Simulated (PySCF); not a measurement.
H5NO3Si (SMILES N[Si](O)(O)O), singlet, at a GFN2-xTB geometry.

Here is a job for PySCF.
```python
from pyscf import gto, scf, mcscf
import numpy

mol = gto.M(
    atom='''
N     1.601424   -0.552164   -0.233557
Si   -0.015846    0.006176   -0.005966
O    -0.039663    1.361783    0.885115
O    -0.710514    0.363918   -1.437180
O    -0.849112   -1.121496    0.829870
H     1.729918   -1.441052   -0.687934
H     2.250040    0.109532   -0.627420
H     0.218579    1.292042    1.798943
H    -1.440012    0.977402   -1.449822
H    -0.952339   -1.992879    0.462203
''',
    basis='6-31g',
    charge=0,
    spin=0,
    verbose=4,
)

mf = scf.RHF(mol)
mf.kernel()
mc = mcscf.CASSCF(mf, 6, 6)
mc.fix_spin_(ss=0.0)
mc = mc.state_average_([0.5, 0.5])
mc.kernel()
```

Estimate the nuclear repulsion energy that PySCF with SA2-CASSCF(6,6)/6-31G returns for this input.

267.9640 Eh

Estimate the number of basis functions that SA2-CASSCF(6,6)/6-31G returns for this input.

59

What is the computed SCF-reference HOMO-LUMO gap (SA2-CASSCF(6,6)/6-31G)?

16.03 eV

Give the total energy of the lowest state at the level SA2-CASSCF(6,6)/6-31G.

-570.894989 Ha
